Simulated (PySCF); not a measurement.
Compound: [RuCp(CO)2(H2S)]+, C7H7O2RuS (charge +1 and singlet state).
Geometry (PBE0-D3(BJ)/def2-SVP, Å), atoms numbered from 1 in this order:
```
atom  x, y, z in Å
Ru1    0.062    0.104   -0.421
C2     0.284   -1.014    1.506
C3    -1.090   -0.602    1.361
C4    -1.116    0.814    1.334
C5     0.232    1.294    1.417
C6     1.086    0.150    1.564
H7     0.639   -2.041    1.590
H8    -1.956   -1.262    1.319
H9    -2.009    1.434    1.244
H10    0.543    2.338    1.453
H11    2.169    0.174    1.682
C12    1.650    0.500   -1.369
O13    2.623    0.739   -1.906
C14   -0.945    1.177   -1.606
O15   -1.576    1.844   -2.277
S16   -0.342   -1.906   -1.661
H17   -1.077   -1.572   -2.750
H18    0.765   -2.153   -2.403
```

The closed-shell ground state was solved at several levels (PySCF, density fitting, gas phase). Atoms past krypton carry effective core potentials; spin–orbit coupling is left out.

```tsv
level	basis functions	HOMO (eV)	LUMO (eV)	gap (eV)
wB97X-D/pcSseg-1 (def2-TZVP on Ru)	252	-13.55	-4.14	9.41
CAM-B3LYP/def2-SVPD	303	-13.01	-4.77	8.24
```

Task: Estimate the row for PBE0/pcSseg-1 (def2-TZVP on Ru), a basis of 252 functions; the other rows only guide the guess.

Result: HOMO -11.79 eV, LUMO -5.91 eV, gap 5.88 eV.

Task: Over all these levels, which gives the widest orbital gap and which the narrowest?

Result: wB97X-D/pcSseg-1 (def2-TZVP on Ru) (range-separated hybrid) has the widest, 9.41 eV, and PBE0/pcSseg-1 (def2-TZVP on Ru) (global hybrid, 25 % exact exchange) the narrowest, 5.88 eV. The two share the basis. From the narrowest to the widest the HOMO moves by -1.76 eV and the LUMO by +1.77 eV.

Wall time of the runs with 18 atoms in the input: wB97X-D/pcSseg-1 Ru:def2-TZVP NMR shielding, 3.3 min; PBE0/pcSseg-1 Ru:def2-TZVP NMR shielding, 3.3 min; TDDFT CAM-B3LYP/def2-SVPD, 5.9 min. They ran on one thread of AMD EPYC. This isn't a like-for-like benchmark. The hosts were shared with other jobs.
